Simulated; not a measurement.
Reactions of CH4OS2Se, SMILES `OC(S)(S)[SeH]`.

Computed with an electronic-structure code on PBE0-D4/def2-TZVP structures; ΔE is electronic, products minus reactants. CBS: MP2 limit from def2 TZ/QZ plus the TZ coupled-cluster correction, frozen cores. This one scheme is used for every species. DFT in def2-TZVPP. For Ga, Se outer-core shells are correlated without core-valence functions, which leaves a few kJ/mol of doubt a bond. Scalar relativity is left out up to krypton. One conformer a species, not always the lowest.

```csv
reaction,PBE0-D4 (kJ/mol),CCSD(T)/CBS(def2) (kJ/mol)
`OC(S)(S)[SeH]` + `CNC` → `CNC[SeH]` + `OC(S)S`,-14,-11
`OC(S)(S)[SeH]` + `NBF` → `NB(F)[SeH]` + `OC(S)S`,-108,-101
`OC(S)(S)[SeH]` + `[AlH2][SiH3]` → `[AlH2][SeH]` + `OC([SiH3])(S)S`,-151,-159
`OC(S)(S)[SeH]` + `N[SiH2][SiH2][SiH3]` → `N[SiH2][SiH2][SeH]` + `OC([SiH3])(S)S`,-85,-91
`OC(S)(S)[SeH]` + `C=CC` → `C=C(C)[SeH]` + `OC(S)S`,-24,-19
`OC(S)(S)[SeH]` + `C[O][GaH2]` → `C[O][GaH][SeH]` + `OC(S)S`,-167,-164
`OC(S)(S)[SeH]` + `N[SiH2][SiH3]` → `N[SiH2][SiH2][SeH]` + `OC(S)S`,-128,-122
```

Largest T1 diagnostic: 0.015, for `C[O][GaH2]`.

Wall-clock times of runs on species here: PBE0-D4/def2-TZVP vibrational analysis (11 runs), 11 s to 8.5 min each. They ran on 2 to 4 threads of various AMD EPYC, Arm Neoverse and Intel Xeon processors (where recorded). Some shared hosts; development build.
